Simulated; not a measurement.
Exchange energies: the exact (Fock) value of the Kohn-Sham orbitals and density-functional approximations, as 100 (|E| - |E exact|)/|E exact|, negative where the magnitude is too small. Species: Xe24+ [Ar] 3d10 4s2; K4+ [Ne] 3s2 3p3; Ga30+ 1s1; Fr+ [Rn]. All-electron calculation, non-relativistic Kohn-Sham, PBE, spin-polarised, spherical densities, point nucleus. Program: a radial shooting solver on a logarithmic mesh with Libxc functionals. Every spin shell is full or empty, so the densities are truly spherical. Functionals are evaluated on that one density, not self-consistently.

| functional | Xe24+ | K4+ | Ga30+ | Fr+ |
|---|---|---|---|---|
| exact (hartree) | -154.453 | -31.1389 | -9.68117 | -394.255 |
| LDA | -5.31 | -7.72 | -14.22 | -3.71 |
| revPBE | -0.30 | -0.16 | -0.62 | -0.30 |
| RPBE | -0.23 | -0.03 | -0.40 | -0.27 |
| AM05 | -4.86 | -6.77 | -11.01 | -3.53 |
| APBE | +0.29 | +0.54 | -0.55 | +0.18 |
| revTPSS | -0.98 | -0.54 | 0.00 | -0.94 |
| r2SCAN | -0.17 | -0.02 | +0.01 | -0.23 |
| MS2 | -0.62 | +0.04 | +0.01 | -0.71 |
| Tao-Mo | -0.86 | -0.22 | +0.01 | -0.87 |

Run times: 4 timed runs behind this needed 0.04 to 0.31 s of wall time each, on one thread (processor not recorded).
